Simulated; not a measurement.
Reactions of BF2HS, SMILES `FB(F)S`.

Program: an electronic-structure code. Geometries: PBE0-D4/def2-TZVP. ΔE: electronic, gas phase. CCSD(T)/CBS is the MP2 limit (def2-TZVPP, def2-QZVPP) plus CCSD(T) − MP2 in def2-TZVPP, frozen cores. This one scheme is used for every species. DFT in def2-TZVPP. Elements past krypton have def2 core potentials. For Br, Ge, I outer-core shells are correlated without core-valence functions, which leaves a few kJ/mol of doubt a bond. Scalar relativity is left out up to krypton. Each species was taken in one conformer, which may not be the lowest.

```
                                                           reaction  CCSD(T)/CBS(def2) (eV)
                      `FB(F)S` + `Cl[Si]Br` → `FB(F)Br` + `S[Si]Cl`                    0.19
                         `FB(F)S` + `CC1CO1` → `FB(F)C1CO1` + CH₃SH                    0.87
                            `FB(F)S` + `CCCBO` → `CCB(F)S` + `OBCF`                       ?
                                  `FB(F)S` + `BO` → `BOB(F)S` + H–F                       ?
                                `FB(F)S` + `CCO` → `CCOB(F)F` + H₂S                       ?
                `FB(F)S` + `BOC[SiH2]Br` → `BOB(F)S` + `FC[SiH2]Br`                    0.51
                                     `FB(F)S` + HI → `FB(F)I` + H₂S                    0.12
                      `FB(F)S` + `NB(Cl)CO` → `OCB(F)S` + `NB(F)Cl`                    0.18
`FB(F)S` + `[SiH3][SiH2][GeH3]` → `FB(S)[SiH2][SiH3]` + `[F][GeH3]`                    1.30
                        `FB(F)S` + `C[SiH3]` → `C[SiH2]B(F)S` + H–F                    1.60
```

**Question.** Fill in the missing values. (Best estimate.)

**Answer.** Computed: `FB(F)S` + `CCCBO` → `CCB(F)S` + `OBCF`: +2.01 eV; `FB(F)S` + `BO` → `BOB(F)S` + H–F: +0.37 eV; `FB(F)S` + `CCO` → `CCOB(F)F` + H₂S: -0.78 eV.

Largest T1 diagnostic: 0.015, for `FB(S)[SiH2][SiH3]`.

Wall-clock times of runs on species here (2 to 14 atoms): PBE0-D4/def2-TZVPP single point (28 runs), 0.15 to 7.5 s each on 2 to 4 threads; PBE0-D4/def2-TZVP relaxation (28 runs), 0.6 s to 1.8 min each on 2 to 4 threads, plus one NVIDIA H100 GPU for one of the runs; MP2/def2-QZVPP single point (17 runs), 7.5 to 38 s each on 2 to 4 threads; PBE0-D4/def2-TZVP vibrational analysis (24 runs), 1.2 s to 4.2 min each on 2 to 4 threads. They ran on various AMD EPYC, Arm Neoverse and Intel Xeon processors (where recorded). Some hosts and some GPUs were shared, so the times are rough. The program was a development build.
